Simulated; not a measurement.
Input (RPA@PBE/cc-pV(T+d)Z):
A basis named .json is the Basis Set Exchange file of that set.

Input:
```yaml
crystal:
  periodic: [false, false, false]
  atoms:
    - {symbol: N, position_ang: [1.25926503, 1.04598010, -0.55374800]}
    - {symbol: Si, position_ang: [-0.00101897, 0.16250030, 0.09864942]}
    - {symbol: N, position_ang: [-1.50138852, 0.82528741, -0.24606703]}
    - {symbol: N, position_ang: [-0.04244124, -1.51807730, -0.79791158]}
    - {symbol: O, position_ang: [0.30838663, -0.51933541, 1.53208006]}
    - {symbol: H, position_ang: [2.17908059, 1.06660374, -0.14160713]}
    - {symbol: H, position_ang: [1.16576840, 1.69721042, -1.31720736]}
    - {symbol: H, position_ang: [-1.60235810, 1.79927070, -0.48896736]}
    - {symbol: H, position_ang: [-2.38058321, 0.42468714, 0.04371123]}
    - {symbol: H, position_ang: [-0.78367251, -2.12759047, -0.44803912]}
    - {symbol: H, position_ang: [0.83822806, -2.01719582, -0.66125535]}
    - {symbol: H, position_ang: [-0.18323330, -1.40343099, -1.80181470]}
    - {symbol: H, position_ang: [0.30589596, -0.03220693, 2.36153363]}
basis:
  gaussian:
    orbitals: cc-pV_T+d_Z.json
hamiltonian:
  xc: pbe
total_charge: 1
magnetization: {spin_polarized: false}
correlation: {method: rpa, electrons: outside_noble_gas}
```

End of the output:

```
integrals: 0.67 GiB planned
1567 factors; integrals over basis functions are off by at most 1.0e-3 eV
0.40 GiB of the device are held for the grids
1.55 GiB of device memory are held for the factors and their scratch space
mean field: 1.90 GiB planned
mean field evaluation 1: about -14476.7740 eV, gradient 1.5e2 eV
mean field evaluation 2: about -14476.7668 eV, gradient 1.5e2 eV
mean field evaluation 4: about -14513.0757 eV, gradient 2.9e1 eV
mean field evaluation 8: about -14514.5657 eV, gradient 4.3e-1 eV
mean field evaluation 16: about -14514.5596 eV, gradient 5.0e-4 eV
mean field evaluation 32: about -14466.6980 eV, gradient 1.3e2 eV
mean field -14514.55961564 eV, -533.4002275529 hartree, gradient 7.3e-6 eV, S^2 0.000000; 1 other end points of the search recorded, 0 dependent functions left out
9 core orbitals not correlated
reference -14471.95531070 eV, -531.8345482246 hartree; 16, 16 occupied and 246, 246 virtual orbitals, 1567 factors
Total energy: -14515.20366281 eV, -533.4238958498 hartree
```
